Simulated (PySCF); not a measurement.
This PySCF input asks for the NMR shieldings of SMILES [Si@@H](CC(=C)C)(Br)CC, C$_{6}$H$_{13}$BrSi; the geometry comes from GFN2-xTB.

```python
import basis_set_exchange as bse
import numpy as np
from pyscf import gto, dft
from pyscf.prop import nmr

atoms = """
C    -1.899887   -1.159428    1.127613
C    -1.804504   -0.236561    0.183046
C    -2.457960    1.105494    0.303511
C    -1.000281   -0.451966   -1.059860
Si    0.730763    0.321930   -0.902913
Br    1.845388   -0.225672   -2.764088
C     1.686607   -0.375704    0.579131
C     3.098426    0.188992    0.698769
H    -2.464117   -0.993739    2.029334
H    -1.426245   -2.122306    1.034104
H    -3.003678    1.192308    1.239607
H    -3.153866    1.262403   -0.520761
H    -1.710520    1.897957    0.258954
H    -0.896522   -1.521148   -1.255500
H    -1.513193   -0.014592   -1.918080
H     0.716172    1.784462   -0.921184
H     1.746319   -1.464109    0.500188
H     1.130763   -0.163970    1.494283
H     3.074159    1.270397    0.817785
H     3.681842   -0.042336   -0.190316
H     3.611413   -0.235469    1.559554
"""
names = dict.fromkeys(["C", "Si", "Br", "H"], "pcSseg-1")
basis = {el: gto.basis.parse(bse.get_basis(n, elements=[el], fmt="nwchem")) for el, n in names.items()}
mol = gto.M(atom=atoms, basis=basis, charge=0, verbose=0)
mf = dft.RKS(mol, xc="PBE0")
mf.grids.level = 2
mf.grids.alignment = dft.numint.BLKSIZE   # the property module wants whole blocks of grid points
mf.conv_tol = 1e-9
mf.kernel()

calc = nmr.RKS(mf)   # GIAO
C = mf.mo_coeff
Co = C[:, mf.mo_occ > 0]
resp = mf.gen_response(singlet=True, hermi=2)
def vind(x):   # induced exchange potential for any number of trial vectors
    d = np.einsum("pi,xij,qj->xpq", C, 2 * x.reshape(-1, C.shape[1], Co.shape[1]), Co, optimize=True)
    return np.einsum("xpq,pi,qj->xij", resp(d - d.transpose(0, 2, 1)), C, Co, optimize=True).ravel()
mo1, _ = nmr.rhf.solve_mo1(calc, with_cphf=vind)
sigma = calc.kernel(mo1)
for i, s in enumerate(sigma):   # ppm
    w = np.linalg.eigvalsh((s + s.T) / 2)
    print("%2d %-2s iso %8.1f  s11 %8.1f  s22 %8.1f  s33 %8.1f" % (i, mol.atom_pure_symbol(i), w.mean(), *w))
```

Q: Give the expected output.

A: 
```
 0 C  iso     69.8  s11    -33.1  s22     99.0  s33    143.3
 1 C  iso     37.9  s11    -82.3  s22     33.5  s33    162.5
 2 C  iso    159.4  s11    141.7  s22    150.0  s33    186.3
 3 C  iso    151.4  s11    127.9  s22    141.6  s33    184.7
 4 Si iso    331.8  s11    281.3  s22    345.2  s33    368.9
 5 Br iso   2734.3  s11   2637.4  s22   2682.6  s33   2882.8
 6 C  iso    174.6  s11    170.4  s22    176.0  s33    177.6
 7 C  iso    177.8  s11    171.0  s22    174.0  s33    188.2
 8 H  iso     26.7  s11     23.6  s22     25.5  s33     30.9
 9 H  iso     26.7  s11     22.9  s22     25.7  s33     31.6
10 H  iso     29.9  s11     25.9  s22     28.1  s33     35.6
11 H  iso     29.9  s11     26.0  s22     28.1  s33     35.5
12 H  iso     29.9  s11     25.3  s22     30.7  s33     33.6
13 H  iso     29.4  s11     25.3  s22     30.1  s33     32.7
14 H  iso     29.6  s11     25.2  s22     30.3  s33     33.3
15 H  iso     26.4  s11     22.4  s22     25.0  s33     31.7
16 H  iso     31.0  s11     26.8  s22     29.8  s33     36.3
17 H  iso     30.5  s11     24.0  s22     30.8  s33     36.9
18 H  iso     30.9  s11     26.3  s22     28.7  s33     37.7
19 H  iso     30.3  s11     24.1  s22     31.6  s33     35.2
20 H  iso     30.4  s11     24.8  s22     27.5  s33     38.7
```

These numbers come from an equivalent density-fitted implementation of the same equations, which agrees with the script to about 0.01 ppm for H and up to a few tenths of a ppm for heavy atoms, so last digits may differ.

Relativistic effects, spin–orbit coupling among them, are left out; they matter for Br and for the light atoms bonded to it.

Size and cost of the density-fitted run: 232 basis functions, 99 s wall time on 1 thread of an Arm Neoverse N1, shared host; peak memory 1.1 GiB.
